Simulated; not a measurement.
The geometry has D6h symmetry (within 0.05 Å) and had no frequency check at the DFT level, so a distortion to lower symmetry isn't ruled out.

Z-matrix (Å, degrees):
```
C
C 1 1.4282
C 1 1.4298 2 120.00
C 3 1.4282 1 120.00 2 0.02
C 3 1.4298 4 120.00 1 -179.98
C 5 1.4282 3 120.00 4 -0.02
C 5 1.4297 6 120.00 3 179.98
C 7 1.4283 5 120.00 6 -0.01
C 7 1.4298 8 120.00 5 179.98
C 9 1.4282 7 120.00 8 0.00
C 9 1.4297 10 120.00 7 179.95
C 11 1.4282 9 120.00 10 0.04
C 8 1.4300 7 119.97 5 0.00
C 13 1.4266 8 120.03 7 0.01
C 4 1.4301 3 119.97 5 0.02
C 15 1.4266 4 120.03 3 0.00
C 8 1.4301 7 119.97 5 -179.97
C 17 1.4266 8 120.03 7 -0.03
C 12 1.4301 11 119.97 9 -0.03
C 19 1.4266 12 120.03 11 0.03
C 4 1.4301 3 119.97 5 -179.98
C 21 1.4265 4 120.03 3 0.01
C 2 1.4301 1 119.97 3 -180.00
C 23 1.4266 2 120.03 1 -0.05
C 14 1.4331 13 120.02 8 -179.96
C 25 1.4286 14 119.94 13 179.98
C 26 1.4286 25 120.17 14 0.00
C 25 1.4290 26 120.22 27 179.98
C 28 1.4260 25 120.14 26 -179.97
C 29 1.4290 28 120.13 25 -0.01
C 30 1.4286 29 120.22 28 179.95
C 31 1.4286 30 120.16 29 -179.97
C 32 1.4289 31 120.22 30 179.96
C 33 1.4260 32 120.13 31 179.99
C 34 1.4290 33 120.14 32 0.04
C 35 1.4286 34 120.22 33 -180.00
C 36 1.4286 35 120.17 34 -179.94
C 37 1.4289 36 120.22 35 179.98
C 38 1.4261 37 120.14 36 -179.93
C 39 1.4290 38 120.13 37 -0.02
C 40 1.4287 39 120.22 38 180.00
C 41 1.4286 40 120.16 39 179.94
C 42 1.4290 41 120.22 40 -179.92
C 43 1.4260 42 120.13 41 179.95
C 44 1.4290 43 120.14 42 0.06
C 45 1.4287 44 120.22 43 179.98
C 46 1.4286 45 120.17 44 -180.00
C 47 1.4290 46 120.22 45 179.99
C 48 1.4260 47 120.13 46 180.00
C 49 1.4290 48 120.13 47 -0.04
C 50 1.4286 49 120.22 48 -180.00
C 51 1.4286 50 120.17 49 179.98
C 52 1.4290 51 120.22 50 179.99
C 53 1.4260 52 120.14 51 -179.98
C 36 1.4419 37 119.92 38 0.02
C 55 1.4213 36 118.77 37 -0.09
C 56 1.4011 55 122.08 36 0.08
H 56 1.1015 57 119.15 38 -179.98
C 55 1.4213 56 122.46 58 0.06
C 59 1.4011 55 122.08 56 -179.98
H 59 1.1015 60 119.14 34 -179.98
C 46 1.4419 47 119.92 48 -0.01
C 62 1.4213 46 118.77 47 -179.97
C 63 1.4011 62 122.09 46 -0.03
H 63 1.1015 64 119.14 44 -179.99
C 62 1.4213 63 122.46 65 -0.03
C 66 1.4011 62 122.08 63 179.98
H 66 1.1015 67 119.15 48 179.98
C 41 1.4419 42 119.92 43 0.06
C 69 1.4213 41 118.77 42 -0.03
C 70 1.4012 69 122.08 41 -0.04
H 70 1.1016 71 119.14 43 -180.00
C 69 1.4213 70 122.47 72 -0.05
C 73 1.4012 69 122.09 70 -179.90
H 73 1.1015 74 119.15 39 179.97
C 26 1.4419 25 119.92 28 -0.01
C 76 1.4213 26 118.77 25 0.01
C 77 1.4011 76 122.08 26 0.00
H 77 1.1015 78 119.14 28 179.99
C 76 1.4214 77 122.46 79 0.00
C 80 1.4011 76 122.08 77 179.97
H 80 1.1016 81 119.14 54 -179.99
C 51 1.4419 50 119.92 49 -0.04
C 83 1.4213 51 118.77 50 0.04
C 84 1.4012 83 122.09 51 0.00
H 84 1.1015 85 119.14 49 179.96
C 83 1.4213 84 122.47 86 0.01
C 87 1.4011 83 122.09 84 179.96
H 87 1.1015 88 119.14 53 -179.97
C 31 1.4419 30 119.92 29 -0.02
C 90 1.4213 31 118.76 30 0.02
C 91 1.4012 90 122.08 31 0.00
H 91 1.1016 92 119.15 29 179.95
C 90 1.4214 91 122.47 93 -0.01
C 94 1.4011 90 122.08 91 -179.97
H 94 1.1016 95 119.14 33 -179.97
C 85 1.4436 84 122.43 86 -0.03
C 97 1.3719 85 121.58 84 179.97
H 97 1.1010 98 120.26 67 -179.98
H 98 1.1010 97 120.26 99 0.01
C 88 1.4437 87 122.43 89 0.00
C 101 1.3719 88 121.58 87 -179.96
H 101 1.1010 102 120.26 81 180.00
H 102 1.1011 101 120.25 103 -0.01
C 64 1.4437 63 122.43 65 0.02
C 105 1.3719 64 121.58 63 179.93
H 105 1.1010 106 120.26 71 -179.95
H 106 1.1010 105 120.26 107 0.01
C 57 1.4437 56 122.43 58 0.01
C 109 1.3719 57 121.58 56 -179.90
H 109 1.1010 110 120.25 74 179.99
H 110 1.1010 109 120.26 111 0.00
C 92 1.4437 91 122.43 93 -0.01
C 113 1.3719 92 121.58 91 179.95
H 113 1.1010 114 120.26 78 179.98
H 114 1.1010 113 120.27 115 -0.01
C 95 1.4437 94 122.43 96 0.01
C 117 1.3719 95 121.58 94 179.97
H 117 1.1010 118 120.25 60 -179.96
H 118 1.1010 117 120.26 119 0.01
```
Charge 0, multiplicity 1.

Q: What dipole moment, total energy and LUMO does the program with PBE-D3(BJ)/def2-SVP give?

A: 
```yaml
dipole_moment: 0.00 D
total_energy: -3666.6916 Ha
LUMO: -3.25 eV
```
